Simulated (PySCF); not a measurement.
Finite-field polarisability of Sb⁺ (antimony, charge +1)

[Kr] 4d10 5s2 5p2, high-spin 3P determinant. All numbers are calculated (PySCF 2.14, a scalar-relativistic core potential, in aug-cc-pwCVDZ-PP with ECP28MDF). Frozen: 4s2 4p6 4d10. Energy changes in a uniform field (μhartree):

```json
{"axis": "x", "F (au)": "0.0029", "HF": "-103.208", "MP2": "-99.957", "CCSD": "-98.557", "CCSD(T)": "-98.605"}
{"axis": "x", "F (au)": "0.0058", "HF": "-412.850", "MP2": "-399.852", "CCSD": "-394.253", "CCSD(T)": "-394.448"}
{"axis": "y", "F (au)": "0.0027", "HF": "-97.284", "MP2": "-95.008", "CCSD": "-93.969", "CCSD(T)": "-94.028"}
{"axis": "y", "F (au)": "0.0054", "HF": "-389.260", "MP2": "-380.166", "CCSD": "-376.009", "CCSD(T)": "-376.246"}
```

By symmetry the remaining axis equals y.

Q: Derive α along x at CCSD(T) from the two fields.

A: With ΔE = −αF²/2 − γF⁴/24, α = −(16 ΔE(F) − ΔE(2F))/(6F²) = 23.45 bohr³.

Q: And the mean polarisability at each level?

A: The components xx, yy, zz at CCSD(T) are 23.45, 25.79, 25.79, the third axis being equal by symmetry to one of the two computed. Means: HF 25.97, MP2 25.30, CCSD 25.00, CCSD(T) 25.01 bohr³.

A double-zeta set is small for polarisabilities.
